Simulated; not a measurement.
`BC(C)(F)Cl` + `OB[SiH3]` → `BOB[SiH3]` + `CC(F)Cl` at 400 K and 1 bar (ligand exchange at a B–C bond).

Computed with an electronic-structure code on PBE0-D4/def2-TZVP structures; ΔE is electronic, products minus reactants. CBS: MP2 limit from def2 TZ/QZ plus the TZ coupled-cluster correction, frozen cores. One conformer a species, not always the lowest. Close contacts that the SMILES don't draw, and that count in the energies: Cl···B 2.08 Å in `BC(C)(F)Cl`.

| species | CCSD(T)/CBS energy (Eh) | H − E (kJ/mol) | S (J/(mol·K)) |
| --- | --- | --- | --- |
| `BC(C)(F)Cl` | -663.45757 | 211.3 | 350.6 |
| `OB[SiH3]` | -392.07510 | 161.1 | 321.7 |
| `BOB[SiH3]` | -417.48760 | 196.2 | 370.6 |
| `CC(F)Cl` | -638.08166 | 177.3 | 315.2 |

H − E and S are ideal-gas, rigid-rotor, harmonic terms from PBE0-D4/def2-TZVP, for one conformer and one mirror image of each species. 1 Eh = 2625.50 kJ/mol, R = 8.31446 J/(mol·K).

By hand: ΔE, ΔH, ΔS and ΔG.

ΔE = (-417.48760) + (-638.08166) − (-663.45757) − (-392.07510) = -0.03659 Eh = -96.1 kJ/mol. Δ(H − E) = 196.2 + 177.3 − 211.3 − 161.1 = 1.1, so ΔH = -95.0 kJ/mol. ΔS = 370.6 + 315.2 − 350.6 − 321.7 = 13.5 J/(mol·K). ΔG = -95.0 − 400 × (13.5)/1000 = -100.4 kJ/mol.

By hand: the equilibrium constant, and the temperature at which ΔG would vanish if ΔH and ΔS stayed fixed.

log₁₀ K = −ΔG/(RT ln 10) = 13.1. ΔH and −TΔS have one sign here, so there is no such temperature.

The number of gas molecules stays the same, so ΔS is small and ΔH decides. A doubt of 5 kJ/mol in ΔE shifts log₁₀ K by 0.7 here. Other conformers and mirror images would add mixing entropy, several J/(mol·K) or more a flexible species. Modes under 60 cm⁻¹, often nearly free rotors, make the harmonic entropy too high. These are equilibria of isolated gas molecules and say nothing of rates. Largest T1 diagnostic: 0.014 (customary marks: 0.02 for closed shells, 0.045 for open ones).

Wall-clock times of runs on species here (8 to 10 atoms): PBE0-D4/def2-TZVP relaxation (4 runs), 17 to 62 s each; PBE0-D4/def2-TZVP vibrational analysis (4 runs), 57 s to 2.3 min each. They ran on 2 to 4 threads of Arm Neoverse V1 or Arm Neoverse V2 (where recorded). Some hosts were shared with other jobs. The program was a development build.
